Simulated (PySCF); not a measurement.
A series of related molecules.

All values: PBE0/pcSseg-1 (PySCF) at GFN2-xTB geometries, gas phase, one conformer each.

Problem. Rank by the lowest Hirshfeld charge on any atom, lowest value first.
A. `CN(C1CCC1)[SiH](P)P`
B. `C=CN(C)[SiH](P)P`
C. `CN[SiH](P)P`

Solution. C (-0.252 e), A (-0.176 e), B (-0.159 e).

Problem. Rank by HOMO–LUMO gap, lowest first.
A. `CN(C1CCC1)[SiH](P)P`
B. `C=CCN(C)[SiH](P)P`
C. `CN(C)[SiH](P)P`
D. `C=CN(C)[SiH](P)P`

Solution. D (5.86 eV), A (6.43 eV), B (6.59 eV), C (6.71 eV).

Problem. Rank by dipole moment, highest first.
A. `[CH3:1][N:2]([CH3:3])[SiH:4]([PH2:5])[PH2:6]` with C1–N2–Si4–P5 -156°, N2–Si4–P5–H -59° and 34°, N2–Si4–P6–H -166° and 101°
B. `[CH3:1][CH2:2][CH2:3][N:4]([CH3:5])[SiH:6]([PH2:7])[PH2:8]` with C1–C2–C3–N4 -177°, C2–C3–N4–C5 -76°, C3–N4–Si6–P7 159°, N4–Si6–P7–H 102° and -166°, N4–Si6–P8–H 67° and 160°
C. `[CH3:1][NH:2][SiH:3]([PH2:4])[PH2:5]` with C1–N2–Si3–P4 -42°, N2–Si3–P4–H -81° and -173°, N2–Si3–P5–H -84° and -177°

Solution. A (2.01 D), B (1.04 D), C (0.63 D).

All values together:

```tsv
SMILES	change	formula	μ (D)	HOMO (eV)	LUMO (eV)	lowest IAO charge (e)	highest IAO charge (e)	lowest Hirshfeld charge (e)	highest Hirshfeld charge (e)
CN[SiH](P)P	parent	CH9NP2Si	0.63	-6.67	0.01	-0.670 (N)	+0.692 (Si)	-0.252 (N)	+0.283 (Si)
C=CN(C)[SiH](P)P	H on N replaced by vinyl	C3H11NP2Si	1.00	-6.06	-0.21	-0.442 (N)	+0.685 (Si)	-0.159 (C)	+0.293 (Si)
CN(C1CCC1)[SiH](P)P	H on N replaced by cBu	C5H15NP2Si	1.16	-6.23	0.21	-0.503 (N)	+0.673 (Si)	-0.176 (N)	+0.282 (Si)
CN(C1CC1)[SiH](P)P	H on N replaced by cPr	C4H13NP2Si	0.72	-6.35	0.11	-0.498 (N)	+0.670 (Si)	-0.173 (N)	+0.281 (Si)
CN(C)[SiH](P)P	H on N replaced by CH3	C2H11NP2Si	2.01	-6.42	0.29	-0.505 (N)	+0.678 (Si)	-0.178 (N)	+0.281 (Si)
C=CCN(C)[SiH](P)P	H on N replaced by allyl	C4H13NP2Si	0.99	-6.57	0.02	-0.501 (N)	+0.679 (Si)	-0.169 (N)	+0.285 (Si)
CC(C)N(C)[SiH](P)P	H on N replaced by iPr	C4H15NP2Si	2.01	-6.25	0.17	-0.519 (N)	+0.670 (Si)	-0.175 (N)	+0.284 (Si)
CCN(C)[SiH](P)P	H on N replaced by C2H5	C3H13NP2Si	0.92	-6.29	0.15	-0.502 (N)	+0.671 (Si)	-0.179 (N)	+0.281 (Si)
CCCN(C)[SiH](P)P	H on N replaced by nPr	C4H15NP2Si	1.04	-6.36	0.04	-0.503 (N)	+0.677 (Si)	-0.177 (N)	+0.280 (Si)
```

Conformers: `[CH3:1][NH:2][SiH:3]([PH2:4])[PH2:5]` with C1–N2–Si3–P4 -42°, N2–Si3–P4–H -81° and -173°, N2–Si3–P5–H -84° and -177°; `[CH2:1]=[CH:2][N:3]([CH3:4])[SiH:5]([PH2:6])[PH2:7]` with C1–C2–N3–C4 -2°, C2–N3–Si5–P6 155°, N3–Si5–P6–H -64° and -157°, N3–Si5–P7–H 172° and -96°; `[CH3:1][N:2]([CH:3]1[CH2:4][CH2:5][CH2:6]1)[SiH:7]([PH2:8])[PH2:9]` with C1–N2–C3–C4 99°, C1–N2–Si7–P8 -121°, N2–Si7–P8–H -179° and -86°, N2–Si7–P9–H -79° and -172°, N2–C3–C4–C5 136°, C3–C4–C5–C6 -13°, C4–C5–C6–C3 13°, N2–C3–C6–C5 -135°; `[CH3:1][N:2]([CH:3]1[CH2:4][CH2:5]1)[SiH:6]([PH2:7])[PH2:8]` with C1–N2–C3–C4 -149°, C1–N2–Si6–P7 -29°, N2–Si6–P7–H -71° and -164°, N2–Si6–P8–H 140° and -128°; `[CH3:1][N:2]([CH3:3])[SiH:4]([PH2:5])[PH2:6]` with C1–N2–Si4–P5 -156°, N2–Si4–P5–H -59° and 34°, N2–Si4–P6–H -166° and 101°; `[CH2:1]=[CH:2][CH2:3][N:4]([CH3:5])[SiH:6]([PH2:7])[PH2:8]` with C1–C2–C3–N4 12°, C2–C3–N4–C5 74°, C3–N4–Si6–P7 -37°, N4–Si6–P7–H -171° and -79°, N4–Si6–P8–H 68° and 160°; `[CH3:1][CH:2]([CH3:3])[N:4]([CH3:5])[SiH:6]([PH2:7])[PH2:8]` with C1–C2–N4–C5 -144°, C2–N4–Si6–P7 160°, N4–Si6–P7–H 58° and -36°, N4–Si6–P8–H -121° and 147°; `[CH3:1][CH2:2][N:3]([CH3:4])[SiH:5]([PH2:6])[PH2:7]` with C1–C2–N3–C4 70°, C2–N3–Si5–P6 93°, N3–Si5–P6–H 78° and 171°, N3–Si5–P7–H 96° and -172°; `[CH3:1][CH2:2][CH2:3][N:4]([CH3:5])[SiH:6]([PH2:7])[PH2:8]` with C1–C2–C3–N4 -177°, C2–C3–N4–C5 -76°, C3–N4–Si6–P7 159°, N4–Si6–P7–H 102° and -166°, N4–Si6–P8–H 67° and 160°.

Problem. Give the shifts from the parent, `CN[SiH](P)P`.

Solution. 
```
             SMILES  change in μ (D)  change in HOMO (eV)  change in LUMO (eV)
   C=CN(C)[SiH](P)P            +0.37                +0.61                -0.22
CN(C1CCC1)[SiH](P)P            +0.53                +0.44                +0.20
 CN(C1CC1)[SiH](P)P            +0.09                +0.32                +0.10
     CN(C)[SiH](P)P            +1.38                +0.25                +0.28
  C=CCN(C)[SiH](P)P            +0.36                +0.10                +0.01
 CC(C)N(C)[SiH](P)P            +1.38                +0.42                +0.16
    CCN(C)[SiH](P)P            +0.29                +0.38                +0.14
   CCCN(C)[SiH](P)P            +0.41                +0.31                +0.03
```

Timing: 9 timed runs behind this (PBE0/pcSseg-1 NMR shielding; inputs of 14 to 24 atoms) needed 32 to 89 s of wall time each (median 55 s), on one thread of various Arm Neoverse and Intel Xeon processors. The hosts were shared, so the times are rough.
